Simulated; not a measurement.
Pa3+, 88 electrons, occupied as [Rn] 5f2 (the NIST ground configuration).

Method: Dirac Kohn-Sham, PBEsol, spin-unpolarised, spherical densities, finite nucleus; open shells are shared between the two j in proportion to 2j + 1; Fermi nuclear charge, rms radius 5.6995 fm; computed with a radial shooting solver on a logarithmic mesh with Libxc functionals.

Energy parts (hartree):
total: -27278.3170
kinetic: 33166.5093
electron-nucleus: -70113.2085
Hartree: 10129.8754
exchange-correlation: -461.4932

Orbitals (lengths in bohr, moments of r in powers of bohr; <r^-3> diverges for s and p1/2; r(90%) holds 90 % of the orbital's charge):
orbital      occ.  eigenvalue (hartree)  r(90%)  <r^-3>       <r^4>
1s1/2           2             -4138.530  0.0257       -   2.082e-07
2s1/2           2             -770.4531  0.0909       -  0.00002840
2p1/2           2             -743.4708  0.0788       -  0.00001627
2p3/2           4             -610.3246  0.0922   33940  0.00003018
3s1/2           2             -194.3350   0.221       -    0.001011
3p1/2           2             -181.8994   0.213       -   0.0008578
3p3/2           4             -151.3162   0.238    8377    0.001346
3d3/2           4             -131.2474   0.213    1489   0.0008549
3d5/2           6             -125.0023   0.220    1153   0.0009733
4s1/2           2             -49.72467   0.467       -     0.02068
4p1/2           2             -44.11073   0.470       -     0.02109
4p3/2           4             -36.17971   0.521    2195     0.03187
4d3/2           4             -27.13452   0.531   364.9     0.03374
4d5/2           6             -25.67080   0.546   275.1     0.03785
4f5/2           6             -13.79092   0.559   67.25     0.04150
4f7/2           8             -13.41358   0.567   63.03     0.04390
5s1/2           2             -11.57675   0.965       -      0.3821
5p1/2           2              -9.41227    1.01       -      0.4627
5p3/2           4              -7.56260    1.13   509.7      0.7067
5d3/2           4              -4.38253    1.30   69.20       1.238
5d5/2           6              -4.10985    1.34   51.44       1.407
6s1/2           2              -2.48302    2.13       -       9.098
6p1/2           2              -1.85786    2.40       -       14.33
6p3/2           4              -1.54632    2.69   83.78       22.90
5f5/2    0.857143              -0.90230    2.36   5.243       13.87
5f7/2     1.14286              -0.87459    2.42   4.793       15.30

The highest occupied level is 5f7/2 at -23.799 eV. For comparison, the ionisation energy in NIST's Atomic Spectra Database is 30.9 eV (semi-empirical). In exact Kohn-Sham theory the highest level is minus the ionisation energy, but local and semilocal functionals leave it too shallow, through self-interaction and a potential that decays too fast; potentials with the right tail come closer.

Beside tabulated values, note that spin-unpolarised runs miss the spin-polarisation part of the exchange energy of open shells.

Cost: the calculation behind this took 0.21 s of wall time on one thread (processor not recorded).
